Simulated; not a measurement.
Species: Sg LXXXIX. Configuration: [Ar]. Calculated with a radial shooting solver on a logarithmic mesh with Libxc functionals: Dirac Kohn-Sham, PBE, spin-unpolarised, spherical densities, point nucleus.

Spin-orbit splittings of the eigenvalues, e(l+1/2) - e(l-1/2), with zeta = 2 splitting/(2l+1) and mean radii in bohr:

| shell | occ. | splitting (eV) | zeta (eV) | <r> j=l-1/2 | <r> j=l+1/2 |
|---|---|---|---|---|---|
| 2p | 6 | 8109 | 5406 | 0.03495 | 0.04705 |
| 3p | 6 | 2191 | 1461 | 0.1033 | 0.1220 |

Cost: the calculation behind this took 0.07 s on one thread (processor not recorded).
